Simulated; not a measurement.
# A barrier at the coupled-cluster level

Start structure (CH6GeO2, closed shell), relaxed at PBE0-D4/def2-TZVP:

```xyz
10
angstrom
Ge -0.3615 -0.2829 1.1456
O 0.6756 1.0846 1.6014
O -0.8328 -0.1401 -0.5563
C 0.1692 -0.1920 -1.5467
H 0.8751 0.6419 -1.4597
H 0.5341 -1.5101 1.3587
H -1.6928 -0.2648 1.9057
H 0.2124 1.9252 1.5807
H 0.7386 -1.1300 -1.5068
H -0.3178 -0.1316 -2.5225
```

The step: CH₆GeO₂ ([CH3][O][GeH2][OH]) → CH₄GeO ([CH2]1[O][GeH2]1) + H₂O; bonds formed: Ge1–C4, O2–H5; bonds broken: Ge1–O2, C4–H5. Program: an electronic-structure code. Basis: def2-TZVPP and def2-QZVPP. Cores are frozen in the correlated methods. Filled d shells of the heavier atoms are correlated. The def2 sets are not built for correlating such inner shells, so the correlated values are less sure here. Extrapolation: Hartree–Fock as exp(−7.88 √X), correlation as X^−2.97. Energies below are by CCSD(T) at an estimated basis limit (MP2 extrapolated from triple and quadruple zeta, plus CCSD(T) − MP2 in triple zeta).

Q: What are the electronic barrier and the energy of the step, from the start structure to the end structure? (To be estimated.)

A: The calculation gives: Barrier 319.9 kJ/mol; step energy 203.6 kJ/mol (uphill); reverse barrier, their difference, 116.3 kJ/mol. Barrier and step energy count from the start structure, the reverse barrier from the end structure.

The saddle point: One imaginary mode of 1289i cm⁻¹.
```csv
pair,start (Å),saddle (Å),end (Å)
Ge1–C4,2.75,2.09,1.90
O2–H5,3.10,1.16,0.96
Ge1–O2,1.78,2.08,2.75
C4–H5,1.10,1.58,4.12
```

Zero-point energy (harmonic, PBE0-D4): ZPE is 188.4 kJ/mol at the start and 173.1 kJ/mol at the saddle, so the barrier goes from 319.9 to 304.6 kJ/mol.

First-order rate constant out of the start structure at 698 K by transition-state theory, with harmonic vibrational free energies alone and no tunnelling: ΔA‡ = 315.5 kJ/mol, so k = (kB T/h) exp(−ΔA‡/kB T) ≈ 10^-10 s⁻¹ (an order of magnitude at best: rotation, the number of equivalent paths and anharmonicity are left out).

The T1 diagnostic stays at or below 0.014.

Labels in which every atom is bracketed show which atoms are joined, not bond orders.

For scale, one of the runs: CCSD(T)/def2-TZVPP, 225 basis functions, launched by `dft run in.yaml --threads 4 --pin off --events-out ev --progress --plain --max-ram 9574MiB`. The run took 2.7 min on 4 CPU threads of an Arm Neoverse V1 (shared host), with 3.9 GiB of host memory at its peak.
